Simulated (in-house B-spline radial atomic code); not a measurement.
Og. Computed with a B-spline radial atomic code. Model: all-electron spherical atom, spin shells full or empty, radial basis limit, no spin-orbit coupling, Breit or QED, empty-state partial waves extrapolated as (l+1/2)^-4, RPA, G0W0 and static COHSEX of the highest shell as one setting changes (uncorrelated shells keep exact exchange).

Without the two-electron picture change, core correlation of heavy ions comes too large.

Given: element Og; charge 0; filled core Rn; hamiltonian one-electron scalar X2C; mean-field start HSE06; highest l of empty states 9; nuclear rms radius 6.1352 fm; highest mean-field shell 7p.

Shell: 5f 7 7, 6d 5 5, 7s 1 1, 7p 3 3 (electrons up and down).

| lowest nl shells left uncorrelated | RPA correlation energy (hartree) | G0W0 level (eV) | G0W0 minus most complete (meV) | COHSEX level (eV) | linearised minus solved G0W0 (meV) |
| --- | --- | --- | --- | --- | --- |
| 0 | -11.531 | -11.11 | 0 | -13.282 | -48.7 |
| 1 | -10.984 | -11.11 | 0.1 | -13.281 | -48.7 |
| 2 | -10.706 | -11.11 | 0.1 | -13.281 | -48.7 |
| 3 | -9.9711 | -11.109 | 0.2 | -13.281 | -48.7 |
| 4 | -9.7549 | -11.11 | 0.1 | -13.281 | -48.7 |
| 5 | ? | ? | ? | ? | ? |
| 6 | -7.9188 | -11.109 | 0.3 | -13.28 | -48.7 |
| 7 | -7.7253 | -11.11 | -0.4 | -13.282 | -48.7 |
| 8 | -7.1284 | -11.113 | -3.7 | -13.291 | -48.8 |
| 9 | -6.0511 | -11.11 | 0.2 | -13.284 | -48.7 |
| 10 | ? | ? | ? | ? | ? |
| 11 | -4.3026 | -11.1 | 9.9 | -13.268 | -48.3 |
| 12 | -3.8043 | -11.107 | 2.4 | -13.287 | -48.6 |
| 13 | -2.9025 | -11.095 | 14.3 | -13.264 | -48.1 |
| 14 | -2.7193 | -11.114 | -4.6 | -13.301 | -48.9 |
| 15 | -1.2791 | -11.03 | 79.4 | -13.134 | -45.8 |
| 16 | -0.93031 | -11.015 | 94.8 | -13.116 | -45.4 |
| 17 | -0.26103 | -10.831 | 278.4 | -12.717 | -39.9 |
| 18 | -0.19188 | -10.879 | 231 | -12.781 | -42.1 |

Problem. What follows for lowest nl shells left uncorrelated = 10?

Solution. RPA correlation energy -4.4525 hartree; G0W0 level -11.099 eV; G0W0 minus most complete 10.9 meV; COHSEX level -13.263 eV; linearised minus solved G0W0 -48.3 meV.

Problem. What follows for lowest nl shells left uncorrelated = 5?

Solution. RPA correlation energy -9.0774 hartree; G0W0 level -11.11 eV; G0W0 minus most complete -0.8 meV; COHSEX level -13.284 eV; linearised minus solved G0W0 -48.7 meV.

Run times: 19 timed runs behind this needed 2.3 to 13 s of wall time each (median 6.5 s), on one thread of Arm Neoverse V1. The hosts were shared with other jobs, which can slow a run.
